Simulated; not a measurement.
A geometry optimisation of C5H8GaN with B3LYP/def2-SVP

The starting geometry of this gas-phase singlet was optimised with GFN2-xTB.

```xyz
15

C    -2.9434   -1.2626   -0.0359
C    -1.6516   -1.3298   -0.3251
C    -0.8483   -0.1937   -0.8110
C     0.2653   -0.5087   -1.6007
C     1.8981    1.9579    0.2620
Ga    1.0267    0.1379    0.3184
N     1.3971   -0.6559   -1.8702
H    -3.4785   -2.1094    0.3563
H    -3.5103   -0.3554   -0.1711
H    -1.1017   -2.2555   -0.1781
H    -1.4315    0.6483   -1.1854
H     1.3168   -1.1592    1.1196
H     1.5380    2.6152    1.0569
H     1.6624    2.4119   -0.7053
H     2.9842    1.8769    0.3503
```

Question: Where would you expect an optimisation with B3LYP/def2-SVP to take it?

Answer: A bond breaks, giving a structure given below by its coordinates. Contacts that open: C4–Ga6 (2.16 → 2.96 Å).

The energy falls by 0.40 eV over 49 steps:

```
step  E − E(last) (eV)
   1             0.400
   6             0.106
  12             0.034
  17             0.028
  22             0.018
  28             0.007
  33             0.004
  38             0.001
  44             0.000
  49             0.000
```

Final geometry (Å):

```yaml
atoms:
  - { symbol: C, position_ang: [-2.2044, -0.3943, 0.2242] }
  - { symbol: C, position_ang: [-1.2910, -1.1097, -0.4605] }
  - { symbol: C, position_ang: [-0.2356, -0.5281, -1.3501] }
  - { symbol: C, position_ang: [0.3772, -1.4326, -2.2949] }
  - { symbol: C, position_ang: [0.9716, 1.8837, 0.7791] }
  - { symbol: Ga, position_ang: [0.9488, -0.0184, 0.2445] }
  - { symbol: N, position_ang: [0.9060, -2.1574, -3.0334] }
  - { symbol: H, position_ang: [-2.8972, -0.8811, 0.9141] }
  - { symbol: H, position_ang: [-2.3109, 0.6873, 0.0907] }
  - { symbol: H, position_ang: [-1.2360, -2.1923, -0.2971] }
  - { symbol: H, position_ang: [-0.5564, 0.4021, -1.8418] }
  - { symbol: H, position_ang: [1.6576, -1.2153, 0.9667] }
  - { symbol: H, position_ang: [0.9625, 1.9868, 1.8750] }
  - { symbol: H, position_ang: [0.1260, 2.4457, 0.3555] }
  - { symbol: H, position_ang: [1.9050, 2.3413, 0.4087] }
```

No frequencies were run, so the end isn't proven a minimum. Run with an electronic-structure code, 2.9 min on 4 threads of Arm Neoverse V1 (shared host).
